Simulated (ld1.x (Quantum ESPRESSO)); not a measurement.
# americium: one change to a TM potential, before and after

- Element: Am (Z = 95)
- Generator: ld1.x (Quantum ESPRESSO) 7.5
- Type: norm-conserving Troullier–Martins (Kleinman–Bylander form)
- Functional: BLYP
- Relativity: scalar-relativistic
- Frozen core: [Xe] 4f14 5d10
- Valence charge: 17
- Reference configuration: 5f7 6s2 6p6 6d0 7s0 7p0 (charge +2)
- Partial waves: 6p (bound): rc 1.75 bohr; 6d (bound, empty): rc 3.15 bohr; 5f (bound): rc 1.15 bohr; 6s (bound): rc 2.00 bohr
- Local potential: the s channel
- Core correction: a·sin(br)/r model core inside 1.00 bohr

Change: all radii but the core radius scaled by about 1.18 (s 2.36, p 2.06, d 3.70, f 1.36 bohr).

Cutoffs: the cutoffs (Ry, on a coarse ladder) from which the occupation-weighted sum of valence levels, in a spherical-Bessel basis at the reference potential, stays within 10 and 1 mRy of its value at 400 Ry; they do not see the model core or the augmentation charge, which bear on the density cutoff. Errors are all-electron minus pseudo energies relative to the spin-unpolarised reference configuration.

Task: Predict the effect on cutoff, ghosts and configuration errors.

Result: The potential gets softer (160 Ry and 180 Ry → 140 Ry and 160 Ry); the f channel binds one level more than in the base; of the 7 tests that both files solve, the error grows in 7 and shrinks in 0 by more than 15 % and 0.3 meV (median size 756.4 → 2387.4 meV); neither file shows a bound ghost at the reference potential, the only one tested. A larger radius leaves more room for a smooth pseudo-wave, so fewer plane waves are needed. More of the atom is replaced by a form fitted at one configuration, so other configurations suffer.

| quantity | base | changed |
| --- | --- | --- |
| cutoff, loose | 160 Ry | 140 Ry |
| cutoff, tight | 180 Ry | 160 Ry |
| loose cutoff by channel (10 mRy a level) | p 25 Ry, f 140 Ry, s 30 Ry | p 21 Ry, f 110 Ry, s 15 Ry |
| bound ghosts | none | none |
| error for 5f7 6s2 6p6 6d0 7s2 7p0, meV [ΔE -18.36 eV] | +1263 | +3985 |
| error for 5f7 6s2 6p6 6d0 7s1 7p0, meV [ΔE -12.00 eV] | +832 | +2568 |
| error for 5f6 6s2 6p6 6d0 7s0 7p0, meV [ΔE 22.51 eV] | +49 | +128 |
| error for 5f7 6s2 6p6 6d0 7s1.5 7p0, meV [ΔE -15.84 eV] | +1089 | +3395 |
| error for 5f7 6s2 6p6 6d1 7s1 7p0, meV [ΔE -15.61 eV] | +623 | +2044 |
| error for 5f7 6s2 6p6 6d0 7s0 7p1, meV [ΔE -7.91 eV] | +58 | +164 |
| error for 5f7 6s2 6p6 6d0 7s1 7p1, meV [ΔE -15.25 eV] | +756 | +2387 |

Changed file: These tests converged, but a pseudo level misses the all-electron one widely, so the file describes the atom poorly there or has found another state: 5f7 6s2 6p6 6d0 7s2 7p0: 5f by 2.0 eV; 5f7 6s2 6p6 6d0 7s1 7p0: 7s by 1.9 eV; 5f6 6s2 6p6 6d0 7s0 7p0: empty 7s by 5.0 eV (a node warning on the way); 5f7 6s2 6p6 6d0 7s1.5 7p0: 5f by 1.7 eV; 5f7 6s2 6p6 6d1 7s1 7p0: 7s by 1.7 eV; 5f7 6s2 6p6 6d0 7s0 7p1: empty 7s by 2.8 eV; 5f7 6s2 6p6 6d0 7s1 7p1: 7s by 1.8 eV.

Cost: of two timed runs behind this, the shorter took 3.5 s of wall time and the longer 3.9 s, on one thread (processor not recorded).
